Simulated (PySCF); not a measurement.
Geometry:
```json
{"atom": "Ag1", "x (Å)": "-0.007", "y (Å)": "0.006", "z (Å)": "-0.661"}
{"atom": "C2", "x (Å)": "-0.008", "y (Å)": "0.004", "z (Å)": "1.378"}
{"atom": "O3", "x (Å)": "-0.001", "y (Å)": "-0.003", "z (Å)": "2.504"}
{"atom": "I4", "x (Å)": "0.016", "y (Å)": "-0.007", "z (Å)": "-3.222"}
```

Geometry: PBE0-D3(BJ)/def2-SVP; GIAO absolute shieldings from PySCF 2.14.0 with density-fitted response routines, gas phase, scalar relativity only through the core potential, averaged over equivalent atoms.

At PBE0/pcSseg-1 (def2-TZVP on Ag, def2-TZVP on I) (124 basis functions, 7.4 s wall time on 1 thread of an Arm Neoverse V1, shared host):
```tsv
atoms	σ (ppm)
C2	16.3
O3	-47.2
```

Predict the values at B3LYP/pcSseg-1 (def2-TZVP on Ag, def2-TZVP on I) on the same geometry.

Results:


```json
{"atoms": "C2", "σ at B3LYP/pcSseg-1 (def2-TZVP on Ag, def2-TZVP on I)": "15.1", "change": "-1.2"}
{"atoms": "O3", "σ at B3LYP/pcSseg-1 (def2-TZVP on Ag, def2-TZVP on I)": "-44.5", "change": "+2.7"}
```

The largest change is at O3 (oxygen bonded to C). Cost: 124 basis functions, 7.5 s wall time on 1 thread of an Arm Neoverse V1, shared host.

Ag, I is described by an effective core potential, so it has no shielding of its own here; spin–orbit effects on the atoms bonded to it, which can be large, are absent, and the values of these neighbours are rough.
